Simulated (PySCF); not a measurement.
Isomers of C8H7NS, from PBE0-D3(BJ)/def2-SVP geometry optimisation, gas phase (PySCF 2.14.0). One conformer each, no zero-point energy, no frequencies.

Question: Which isomer lies lowest at this level?
A. `[CH:1]#[C:2][c:3]1[cH:4][cH:5][c:6]([CH:7]=[S:8])[n:9]1[CH3:10]` with C5–C6–C7–S8 0°: A = 3356, B = 618.8, C = 524.2 MHz, dipole 4.45 D
B. `[SH:1][c:2]1[cH:3][cH:4][cH:5][c:6]2[cH:7][cH:8][nH:9][c:10]12` with H–S1–C2–C3 0°: A = 1782, B = 1167, C = 704.9 MHz, dipole 1.21 D
C. `[CH3:1][S:2][c:3]1[cH:4][cH:5][c:6]([C:7]#[N:8])[cH:9][cH:10]1` with C1–S2–C3–C4 0° (4-(methylthio)benzonitrile): A = 4091, B = 559.8, C = 494.0 MHz, dipole 5.31 D

Answer: B. That is `Sc1cccc2cc[nH]c12`, 22.3 kcal/mol below the next.

```
           SMILES                                                    mapped SMILES      E (Eh)  relative (kcal/mol)  relative (kJ/mol)  dipole (D)
Sc1cccc2cc[nH]c12   [SH:1][c:2]1[cH:3][cH:4][cH:5][c:6]2[cH:7][cH:8][nH:9][c:10]12  -761.08901                  0.0                0.0        1.21
  CSc1ccc(C#N)cc1   [CH3:1][S:2][c:3]1[cH:4][cH:5][c:6]([C:7]#[N:8])[cH:9][cH:10]1  -761.05340                 22.3               93.5        5.31
 C#Cc1ccc(C=S)n1C  [CH:1]#[C:2][c:3]1[cH:4][cH:5][c:6]([CH:7]=[S:8])[n:9]1[CH3:10]  -760.98330                 66.3              277.5        4.45
```

As drawn, the lowest has an N–H bond and an S–H bond, which the highest lacks; the highest has a C≡C bond and a C=S bond, which the lowest lacks.

Cost: 3 timed runs behind this (PBE0-D3(BJ)/def2-SVP geometry optimisation; inputs of 17 atoms) took 96 s to 4.9 min of wall time each, on one thread of Arm Neoverse V1 or Arm Neoverse V2 (where recorded). Some hosts were shared with other jobs, which can slow a run.
